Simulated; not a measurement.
**Energy profile**

The step: CH₅B ([BH2][CH3]) + NH₃ + HF → BNH₄ ([BH2][NH2]) + CH₄ + HF; bonds formed: C2–H7, H5–F8; dative contacts that become bonds: B1–N6; bonds broken: B1–C2, H5–N6, H7–F8 (atoms numbered as in the saddle structure below).

| atom | x (Å) | y (Å) | z (Å) |
| --- | --- | --- | --- |
| B1 | -0.2237 | -0.8369 | 0.1201 |
| C2 | 0.8842 | 0.3650 | 1.0537 |
| H3 | 0.5019 | -1.6070 | -0.4433 |
| H4 | -0.8161 | -1.2573 | 1.0744 |
| H5 | -0.4309 | 0.6494 | -1.3524 |
| N6 | -1.1561 | -0.1252 | -0.9121 |
| H7 | 0.7469 | 0.5676 | -0.1448 |
| F8 | 0.6735 | 1.3012 | -1.3756 |
| H9 | 0.2103 | 0.9247 | 1.6958 |
| H10 | 1.7652 | 0.9960 | 0.8657 |
| H11 | 1.2820 | -0.5173 | 1.5482 |
| H12 | -1.9724 | 0.3153 | -0.5052 |
| H13 | -1.4648 | -0.7757 | -1.6246 |

Electronic energies by CCSD(T) at an estimated basis limit (MP2 extrapolated from triple and quadruple zeta, plus CCSD(T) − MP2 in triple zeta), on PBE0-D4/def2-TZVP structures; CH$_{9}$BFN, singlet; no counterpoise correction. Program: an electronic-structure code. Basis: def2-TZVPP and def2-QZVPP. Cores are frozen in the correlated methods. Extrapolation: Hartree–Fock as exp(−7.88 √X), correlation as X^−2.97.

(1) Give the profile in kcal/mol, counted from the separated reactants. (To be estimated.)

T1 diagnostic: at most 0.013.

Answers

(1) By the calculation:
| point | kcal/mol |
| --- | --- |
| separated: CH$_{5}$B (linked as [BH2][CH3]; B1, C2, H3, H4, H9, H10, H11; singlet) + NH$_{3}$ (H5, N6, H12, H13; singlet) + HF (H7, F8; singlet) | 0.00 |
| start structure | -32.31 |
| saddle | 0.25 |
| end structure | -40.67 |
| separated: BNH$_{4}$ (linked as [BH2][NH2]; B1, H3, H4, N6, H12, H13; singlet) + CH$_{4}$ (C2, H7, H9, H10, H11; singlet) + HF (H5, F8; singlet) | -34.96 |

For scale, one of the runs: CCSD(T)/def2-TZVPP, 250 basis functions, launched by `dft run in.yaml --threads 4 --pin off --events-out ev --progress --plain --max-ram 9574MiB`. The run took 2.5 min on 4 CPU threads of an Intel Xeon (shared host), with 5.7 GiB of host memory at its peak.
